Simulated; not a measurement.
Species: Hs IV. Configuration: [Rn] 5f14 6d4 7s1.

Calculated with a radial shooting solver on a logarithmic mesh with Libxc functionals: scalar-relativistic Kohn-Sham, PBE, spin-unpolarised, spherical densities, point nucleus.

Energy parts (eV):
total: -1159826.70
kinetic: 1509461.13
electron-nucleus: -3066050.23
Hartree: 414087.69
exchange-correlation: -17325.30

Orbitals (lengths in bohr, moments of r in powers of bohr):
| orbital | occ. | eigenvalue (eV) | <r> |
|---|---|---|---|
| 1s | 2 | -175194.0 | 0.01044 |
| 2s | 2 | -35062.15 | 0.04386 |
| 2p | 6 | -26854.66 | 0.04359 |
| 3s | 2 | -9313.982 | 0.1142 |
| 3p | 6 | -7116.034 | 0.1232 |
| 3d | 10 | -5709.819 | 0.1133 |
| 4s | 2 | -2622.432 | 0.2441 |
| 4p | 6 | -1911.875 | 0.2720 |
| 4d | 10 | -1376.175 | 0.2808 |
| 4f | 14 | -863.5446 | 0.2679 |
| 5s | 2 | -674.2901 | 0.4860 |
| 5p | 6 | -441.3269 | 0.5602 |
| 5d | 10 | -250.1726 | 0.6368 |
| 6s | 2 | -137.4675 | 1.019 |
| 6p | 6 | -78.4812 | 1.279 |
| 5f | 14 | -74.8498 | 0.7992 |
| 6d | 4 | -34.0056 | 1.805 |
| 7s | 1 | -33.5598 | 2.369 |

The highest occupied level is 7s at -33.560 eV. The density falls to 0.001 e/bohr^3 at r = 3.77 bohr.

Timing: the run behind this took 0.23 s of wall time on one thread (processor not recorded).
